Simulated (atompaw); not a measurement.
# Building the PAW (atompaw) potential for O (PBE, scalar-relativistic).

```json
{"Element": "O", "Generator": "atompaw 4.2.0.5", "Type": "PAW", "Functional": "PBE", "Relativity": "scalar-relativistic", "Frozen core": "[He]", "Valence charge": "6", "Reference configuration": "2s2 2p4", "Partial waves": "2s (bound): rc 0.95 bohr; 2s channel at -0.75 Ry: rc 0.80 bohr; 2p (bound): rc 0.95 bohr; 2p channel at 0.35 Ry: rc 0.95 bohr; 3d channel at 0.05 Ry: rc 0.75 bohr", "Local potential": "troulliermartins scheme with l = 3 at 1 Ry, radius 0.90 bohr", "Core correction": "smooth core density matched at 0.60 bohr", "Augmentation charge": "besselshape compensation charge, radius 0.85 bohr; PAW radius 0.95 bohr; waves and projectors: custom polynom gramschmidtortho"}
```

**Question.** Does this generation succeed?

**Answer.** No. atompaw 4.2.0.5 stopped with "atompaw: The overlap operator has at least one negative eigenvalue!": the overlap operator built from these waves and projectors is not positive definite.

The atompaw run behind this lasted 1.1 s of wall time on one thread (processor not recorded).
